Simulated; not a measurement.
Ionisation ladder of curium, from Cm80+ to Cm84+. Each ion is in the ground configuration listed by NIST, and IE = E(next ion) - E(this ion). All-electron calculation, non-relativistic Kohn-Sham, PBE, spin-unpolarised, spherical densities, point nucleus; relativity is left out, which matters for an element this heavy. Program: a radial shooting solver on a logarithmic mesh with Libxc functionals.

species,configuration,E (hartree),"IE, Delta-SCF (eV)",-e(HOMO) (eV),HOMO,<r> HOMO (bohr),"IE, NIST (eV)",kind,error (eV)
Cm80+,[Ne] 3s2 3p4,-20083.3018,10783.5,10702.3,3p,0.143,11100,theory,-316.5
Cm81+,[Ne] 3s2 3p3,-19687.0148,10945.9,10864.7,3p,0.142,11270,theory,-324.1
Cm82+,[Ne] 3s2 3p2,-19284.7589,11108.2,11027.1,3p,0.142,12740,theory,-1631.8
Cm83+,[Ne] 3s2 3p1,-18876.5399,11270.0,11189.2,3p,0.141,12950,theory,-1680.0
Cm84+,[Ne] 3s2,-18462.3747,11601.1,11526.8,3s,0.150,13350,theory,-1748.9

Reference values: NIST Atomic Spectra Database (exp. = measured, semi-emp. = semi-empirical, theory = theoretical value adopted there). The ionisation energy per charge of the ion left behind rises most, in proportion, at Cm84+ ([Ne] 3s2), from 134.17 to 136.48 eV. Relativity is left out here, which matters for elements this heavy. Spin polarisation and multiplet splitting are left out, so open shells lie too high by an amount that depends on their filling.

Beside tabulated values, note that spin-unpolarised runs miss the spin-polarisation part of the exchange energy of open shells.

Run times: 6 timed runs behind this took 0.03 to 4 s of wall time each (median 0.03 s), on one thread (processor not recorded).
